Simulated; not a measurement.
The numbers below are computed, except where a source is named.
Spin polarisation of the 7p1 shell in Lr. Start: [Rn] 5f14 7s2 7p(up 0.5, down 0.5); electrons of 7p are moved from spin down to spin up, other shells keep equal spins. Level of theory: non-relativistic Kohn-Sham, SCAN, spin-polarised, spherical densities, point nucleus; meta-GGA in the generalised Kohn-Sham scheme (a radial shooting solver on a logarithmic mesh with Libxc functionals).

[
 {"moment (Bohr magnetons)": "0", "E - E(0) (eV)": "0.000", "e(7p up) (eV)": "-2.270", "e(7p down) (eV)": "-2.270", "7s down minus up (eV)": "0.000", "5f down minus up (eV)": "0.000", "6p down minus up (eV)": "0.000"},
 {"moment (Bohr magnetons)": "0.25", "E - E(0) (eV)": "-0.007", "e(7p up) (eV)": "-2.348", "e(7p down) (eV)": "-2.179", "7s down minus up (eV)": "0.120", "5f down minus up (eV)": "0.002", "6p down minus up (eV)": "0.005"},
 {"moment (Bohr magnetons)": "0.5", "E - E(0) (eV)": "-0.042", "e(7p up) (eV)": "-2.418", "e(7p down) (eV)": "-2.071", "7s down minus up (eV)": "0.250", "5f down minus up (eV)": "0.004", "6p down minus up (eV)": "0.012"},
 {"moment (Bohr magnetons)": "0.75", "E - E(0) (eV)": "-0.097", "e(7p up) (eV)": "-2.482", "e(7p down) (eV)": "-1.944", "7s down minus up (eV)": "0.367", "5f down minus up (eV)": "0.006", "6p down minus up (eV)": "0.021"}
]

At moment 0.75 the spin-polarisation energy is -0.097 eV and the 7p exchange splitting 0.537 eV, that is 0.717 eV per Bohr magneton; E = -I m^2/4 would give I = 0.687 eV.

Time and hardware: 4 timed runs behind this needed 0.43 to 0.55 s of wall time each, on one thread (processor not recorded).
